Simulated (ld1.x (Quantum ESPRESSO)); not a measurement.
## Cm: TM pseudisation with PBE, scalar-relativistic reference atom.

ld1.x (Quantum ESPRESSO) 7.5 input, shortened:

```
&input
   title='Cm', zed=96., rel=1, dft='PBE', iswitch=3,
   config='[Rn] 5f7 6d1 7s1 7p0'
 /
 &inputp
   pseudotype=2, tm=.true., lloc=-1, rcloc=1.45,
   nlcc=.false.
 /
4
6S  1  0   2.00   0.00  1.25  1.25  0.0
6P  2  1   6.00   0.00  2.40  2.40  0.0
6D  3  2   1.00   0.00  3.40  3.40  0.0
5F  4  3   7.00   0.00  1.05  1.05  0.0
 &test
   configts(1)='5f7 6s2 6p6 6d1 7s1 7p0'
 /
```

Occupied shells without a wave of their own: 7s. They enter only through the test configuration that unscreens the potential.

Task: Does the generator finish with these settings?

Result: No. ld1.x (Quantum ESPRESSO) 7.5 stopped with "run_pseudo: Errors in PS-KS equation": the pseudo-atom solver did not find the valence states with the expected number of nodes, which is the usual sign of a ghost state. Before that it printed "Warning: n=2, l=0 expected 1 nodes, found 2".

The run behind this lasted 1.8 s of wall time on one thread (processor not recorded).
